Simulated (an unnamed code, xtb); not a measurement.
Species: CH2N, charge 0, multiplicity 2. SMILES: [CH][NH]

Atoms: C1, N2, H3, H4. Bonds: C1-N2, C1-H3, N2-H4.

Optimised bond lengths (Å) and angles (degrees) at several levels: GFN1-xTB with xtb; GFN2-xTB with xtb; HF/def2-TZVP with the unnamed code; PBE/def2-TZVP with the unnamed code; r2SCAN/def2-TZVP with the unnamed code; PBE0/def2-TZVP with the unnamed code; MP2/def2-TZVP with the unnamed code.

| coordinate | GFN1-xTB | GFN2-xTB | HF/def2-TZVP | PBE/def2-TZVP | r2SCAN/def2-TZVP | PBE0/def2-TZVP | MP2/def2-TZVP |
|---|---|---|---|---|---|---|---|
| C1-N2 | [?] | 1.230 | 1.223 | 1.237 | 1.231 | 1.226 | 1.210 |
| C1-H3 | [?] | 1.079 | 1.082 | 1.106 | 1.098 | 1.097 | 1.098 |
| N2-H4 | [?] | 1.014 | 1.006 | 1.030 | 1.022 | 1.020 | 1.016 |
| N2-C1-H3 | [?] | 122.2 | 127.7 | 124.2 | 124.9 | 125.4 | 124.5 |
| C1-N2-H4 | [?] | 121.4 | 115.4 | 118.9 | 118.1 | 118.7 | 123.3 |

### Question
Some entries are withheld; supply them.

### Answer

- C1-N2, GFN1-xTB: 1.230
- C1-H3, GFN1-xTB: 1.086
- N2-H4, GFN1-xTB: 1.016
- N2-C1-H3, GFN1-xTB: 123.5
- C1-N2-H4, GFN1-xTB: 121.5
